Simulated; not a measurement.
Reaction (formal exchange of groups at the Se–Si bond): `FCO[SiH2][SeH]` + `BN` → `NB[SeH]` + `FCO[SiH3]`

Isolated molecules relaxed with PBE0-D4/def2-TZVP; ΔE leaves out vibrations. CBS: MP2 limit from def2 TZ/QZ plus the TZ coupled-cluster correction, frozen cores. This one scheme is used for every species. DFT in def2-TZVPP. B3LYP here is the variant with VWN-RPA as its local correlation; programs differ in this. For Se outer-core shells are correlated without core-valence functions, which leaves a few kJ/mol of doubt a bond. Scalar relativity is left out up to krypton. Each species was taken in one conformer, which may not be the lowest.

Q: Is it downhill or uphill in electronic energy at CCSD(T)/CBS, and by how much? (Estimate.)

A: The calculation gave: Uphill: ΔE = +13.1 kJ/mol.

Q: What do these levels give: PBE-D4, PBE0-D4, B3LYP-D4, ωB97X-V, B2PLYP, PBE, r2SCAN, PBE0, B3LYP, HF/def2-QZVPP, MP2/def2-QZVPP, SCS-MP2/def2-QZVPP? (An estimate is asked.)

A: Computed: PBE-D4 13.4, PBE0-D4 13.4, B3LYP-D4 14.2, ωB97X-V 12.4, B2PLYP 10.7, PBE 11.1, r2SCAN 11.0, PBE0 11.1, B3LYP 10.4, HF/def2-QZVPP 9.1, MP2/def2-QZVPP 12.1, SCS-MP2/def2-QZVPP 11.1 kJ/mol.

Largest T1 diagnostic among the species: 0.012.

The D4 term adds +3.8 kJ/mol with B3LYP and +2.3 kJ/mol with PBE0; it sums over pairs of atoms, weighted by their polarisabilities, and B3LYP, whose exchange is more repulsive, gets the larger term.

Wall-clock times of runs on species here (6 to 10 atoms): PBE-D4/def2-TZVPP single point (4 runs), 0.7 to 2.9 s each on 2 to 4 threads; PBE0-D4/def2-TZVP vibrational analysis (3 runs), 9 s to 2 min each on 2 threads. They ran on Arm Neoverse V1 or Intel Xeon at 2.6 GHz (where recorded). Some hosts were shared, and the program was a development build.
